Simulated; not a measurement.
The numbers below are computed, except where a source is named.
The tellurium ion Te4+, configuration [Kr] 4d8 5s2 5d2 (not the ground configuration). Level of theory: scalar-relativistic Kohn-Sham, r2SCAN, spin-polarised, spherical densities, finite nucleus; open shells are filled with parallel spins first (spin-orbit coupling, left out, can overturn this in heavy ions); meta-GGA in the generalised Kohn-Sham scheme; Fermi nuclear charge, rms radius 4.7423 fm (a radial shooting solver on a logarithmic mesh with Libxc functionals).

Local quantities along the radius. ELF = 1/(1 + alpha^2) is the electron localisation function; alpha = (tau - tau_W)/tau_unif compares the Pauli kinetic energy density with that of the uniform gas (summed over spins); -r V(r) is the screened charge that the Kohn-Sham potential of spin up presents (atomic units); s = |grad rho|/(2 (3 pi^2)^(1/3) rho^(4/3)) is the reduced gradient. tau is taken from the large components.

| r (bohr) | ELF | alpha | -r V(r) | s |
|---|---|---|---|---|
| 0.001988 | 0.999 | 0.02449 | 51.53 | 0.5920 |
| 0.00263 | 0.999 | 0.02628 | 51.36 | 0.5512 |
| 0.003508 | 0.999 | 0.02947 | 51.13 | 0.5255 |
| 0.004679 | 0.999 | 0.03480 | 50.83 | 0.5145 |
| 0.006241 | 0.998 | 0.04385 | 50.42 | 0.5176 |
| 0.008324 | 0.996 | 0.06000 | 49.89 | 0.5356 |
| 0.01101 | 0.992 | 0.08990 | 49.23 | 0.5691 |
| 0.01469 | 0.977 | 0.1544 | 48.35 | 0.6216 |
| 0.01959 | 0.915 | 0.3051 | 47.26 | 0.6873 |
| 0.02613 | 0.695 | 0.6630 | 45.82 | 0.7297 |
| 0.03485 | 0.382 | 1.271 | 43.98 | 0.6416 |
| 0.04611 | 0.336 | 1.405 | 42.01 | 0.4031 |
| 0.06151 | 0.569 | 0.8695 | 39.61 | 0.2813 |
| 0.08203 | 0.750 | 0.5777 | 36.75 | 0.3615 |
| 0.1094 | 0.657 | 0.7233 | 33.44 | 0.5003 |
| 0.1459 | 0.346 | 1.376 | 29.71 | 0.4606 |
| 0.1931 | 0.434 | 1.142 | 26.04 | 0.2235 |
| 0.2575 | 0.736 | 0.5989 | 22.27 | 0.3081 |
| 0.3435 | 0.691 | 0.6685 | 18.50 | 0.5877 |
| 0.4581 | 0.216 | 1.906 | 14.90 | 0.6421 |
| 0.611 | 0.485 | 1.031 | 12.15 | 0.2003 |
| 0.815 | 0.765 | 0.5540 | 9.604 | 0.4319 |
| 1.078 | 0.557 | 0.8915 | 7.638 | 0.7828 |
| 1.438 | 0.205 | 1.967 | 6.194 | 0.9567 |
| 1.918 | 0.271 | 1.640 | 5.566 | 0.8112 |
| 2.558 | 0.293 | 1.554 | 5.123 | 1.135 |
| 3.412 | 0.132 | 2.569 | 4.644 | 2.182 |
| 4.515 | 0.020 | 7.083 | 4.385 | 5.452 |
| 6.022 | 0.001 | 44.63 | 4.146 | 20.14 |

On this mesh the ELF has minima near r = 0.040, 0.17, 0.46, 1.7 bohr, which separate the shells, and maxima near 0.0011 (1.00), 0.082 (0.75), 0.30 (0.77), 0.81 (0.77), 2.2 (0.32).

Run time: the run behind this took 0.3 s on one thread of Arm Neoverse N1. The host was shared with other jobs, which can slow a run.
